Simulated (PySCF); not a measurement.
C₂H₆Al₂F₄, neutral, multiplicity 1. Atoms are numbered in the order given.

```xyz
14

Al     1.2633     0.0000     0.0041
Al    -1.2633     0.0000     0.0041
C      0.0000     1.6554    -0.0977
H      0.8478     2.1198     0.4454
H     -0.8478     2.1198     0.4454
H      0.0000     2.0532    -1.1246
F      2.0414     0.0000     1.4762
F      2.1698     0.0000    -1.3910
C      0.0000    -1.6554    -0.0977
H     -0.8478    -2.1198     0.4454
H      0.8478    -2.1198     0.4454
H      0.0000    -2.0532    -1.1246
F     -2.0414     0.0000     1.4762
F     -2.1698     0.0000    -1.3910
```

Coordinates come from a r2SCAN-D4/def2-SVP optimisation. The isomer is the one that the SMILES or the coordinates give; other isomers of the formula were not compared.

Level of theory: TDA-PBE0/def2-SVPD (PySCF).

Vertical excitations. Gas-phase values at a fixed geometry. State labels are in the subgroup C2v.

```
state  symmetry  energy (eV)  λ (nm)      f        main pairs
-----  --------  -----------  ------  -----  ----------------
S1           B2         7.99     155  0.098    HOMO→LUMO 95 %
S2           B2         8.29     150  0.051  HOMO→LUMO+1 93 %
S3           A2         8.62     144  0.000  HOMO→LUMO+2 89 %
S4           A1         8.96     138  0.000  HOMO→LUMO+3 96 %
S5           A2         9.19     135  0.000  HOMO→LUMO+4 90 %
S6           B2         9.48     131  0.157  HOMO→LUMO+5 90 %
T1           B2         7.71     161      0    HOMO→LUMO 93 %
T2           B2         7.76     160      0  HOMO→LUMO+1 94 %
```
Triplets are in the Tamm–Dancoff approximation.
